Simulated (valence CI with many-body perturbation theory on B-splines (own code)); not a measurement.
# Level structure of Og13+

Level of theory: valence CI with perturbative core correlation (CI+MBPT): five valence electrons over a frozen Dirac-Fock core [Rn] 5f14, a basis of 7 s, 7 p, 8 d, 6 f, 4 g, 1 h functions for each j, with the one-electron correlation potential Σ1 (screened to all orders), the two-electron term Σ2, the three-electron term Σ3, Breit, model QED; selected single and double excitations, second order for the rest, scaled by the run's own slope (own B-spline code, finite nucleus).

No measured spectrum was set against this ion. As an estimate, terms of the open shell hold to 2 to 4 % of their energy, and close levels can change places. Among the levels kept, up to 520 cm⁻¹ of a level comes from second order outside the variational space, and about a tenth of that is noise between levels of different J, which matters for small intervals. Only levels of the ground parity were solved; by the run's estimate the other parity begins above the list, which can be wrong where configurations are misplaced. The start configuration was taken from a lighter ion of the sequence.

Levels 1 to 33 of 33, with energies above the lowest level, (6d3/2^4 6d5/2) J=5/2. "Leading %" is the weight of the configuration and term that name the level; weights of strongly mixed levels are sums over their largest components and can fall short, so below about 35 % the name and the second component can differ from the true leading terms, or belong to a minority configuration. In the jj column 3d3/2^4 stands for four electrons in 3d with j = 3/2. Lifetimes count E1, E2, E3, M1 and M2 decay at the calculated energies, and are blank where another channel may lead or the interval is too uncertain; long ones can be off by a factor of two.

```
No.  Configuration  Term     J  E (cm⁻¹)  Leading %      g  Lifetime              Leading jj
  1            6d⁵    ⁴P   5/2       0.0         26  1.313              6d3/2^4 6d5/2 (95 %)
  2            6d⁵    ⁶S   5/2     54313         36  1.346    178 μs  6d3/2^3 6d5/2^2 (92 %)
  3            6d⁵    ⁴G   7/2     68627         32  1.175    334 μs  6d3/2^3 6d5/2^2 (98 %)
  4            6d⁵    ⁴D   3/2     70121         41  1.175    150 μs  6d3/2^3 6d5/2^2 (97 %)
  5            6d⁵    ²H  11/2     72767         42  1.113            6d3/2^3 6d5/2^2 (98 %)
  6            6d⁵    ²G   9/2     76950         31  1.144   51.4 ms  6d3/2^3 6d5/2^2 (96 %)
  7            6d⁵    ²D   5/2     79459         32  1.138   3.21 ms  6d3/2^3 6d5/2^2 (93 %)
  8            6d⁵    ⁴P   1/2     82221         40  1.776   21.2 ms  6d3/2^3 6d5/2^2 (90 %)
  9            6d⁵    ²F   7/2     85829         40  1.072   8.31 ms  6d3/2^3 6d5/2^2 (97 %)
 10            6d⁵    ²D   3/2    103180         59  0.795   1.08 ms  6d3/2^3 6d5/2^2 (88 %)
 11            6d⁵    ⁶S   5/2    122590         33  1.313   76.8 μs  6d3/2^2 6d5/2^3 (90 %)
 12            6d⁵    ⁴D   7/2    132320         52  1.220    142 μs  6d3/2^2 6d5/2^3 (98 %)
 13            6d⁵    ²I  11/2    135480         50  1.095    208 μs  6d3/2^2 6d5/2^3 (98 %)
 14            6d⁵    ⁴G   9/2    136440         60  1.150    211 μs  6d3/2^2 6d5/2^3 (96 %)
 15            6d⁵    ⁴D   1/2    138460         76  0.494    116 μs  6d3/2^2 6d5/2^3 (96 %)
 16            6d⁵    ⁴P   3/2    142320         52  1.168   77.3 μs  6d3/2^2 6d5/2^3 (96 %)
 17            6d⁵    ²F   5/2    142940         42  1.010    144 μs  6d3/2^2 6d5/2^3 (96 %)
 18            6d⁵    ²I  13/2    143220         99  1.076    978 μs  6d3/2^2 6d5/2^3 (99 %)
 19            6d⁵    ²H   9/2    151910         51  1.113    111 μs  6d3/2^2 6d5/2^3 (99 %)
 20            6d⁵    ²G   7/2    152380         58  0.996    394 μs  6d3/2^2 6d5/2^3 (98 %)
 21            6d⁵    ⁴F   5/2    154100         64  1.054    112 μs  6d3/2^2 6d5/2^3 (97 %)
 22            6d⁵    ²D   3/2    155450         84  0.866    257 μs  6d3/2^2 6d5/2^3 (88 %)
 23            6d⁵    ⁴P   1/2    160990         44  1.779    138 μs  6d3/2^2 6d5/2^3 (85 %)
 24            6d⁵    ²G   7/2    162680         46  1.042    205 μs  6d3/2^2 6d5/2^3 (95 %)
 25            6d⁵    ²G   9/2    172500         77  1.107    348 μs  6d3/2^2 6d5/2^3 (96 %)
 26          6d⁴7s    ⁴P   1/2    184680         46  2.388   32.8 μs       6d3/2^4 7s (92 %)
 27            6d⁵    ²P   3/2    186410         72  1.189    287 μs  6d3/2^2 6d5/2^3 (95 %)
 28            6d⁵    ²D   5/2    190980         72  1.212    152 μs  6d3/2^2 6d5/2^3 (86 %)
 29            6d⁵    ⁴P   5/2    203480         32  1.217   47.3 μs    6d3/2 6d5/2^4 (91 %)
 30            6d⁵    ²F   7/2    213190         30  1.189   67.8 μs    6d3/2 6d5/2^4 (98 %)
 31            6d⁵    ⁴D   3/2    215080         30  1.002   55.7 μs    6d3/2 6d5/2^4 (96 %)
 32            6d⁵    ²H  11/2    217690         55  1.077   83.8 μs    6d3/2 6d5/2^4 (98 %)
 33            6d⁵    ²G   9/2    223370         53  1.119   96.1 μs    6d3/2 6d5/2^4 (95 %)
```

The ionisation energy to 6d⁴ ³P0 of the next ion comes out as 224.79 eV. All 33 levels together are meant to be complete up to 223610 cm⁻¹.

The run behind this needed 4.3 min on one thread of Arm Neoverse V2. The host was shared with other jobs, which can slow a run.
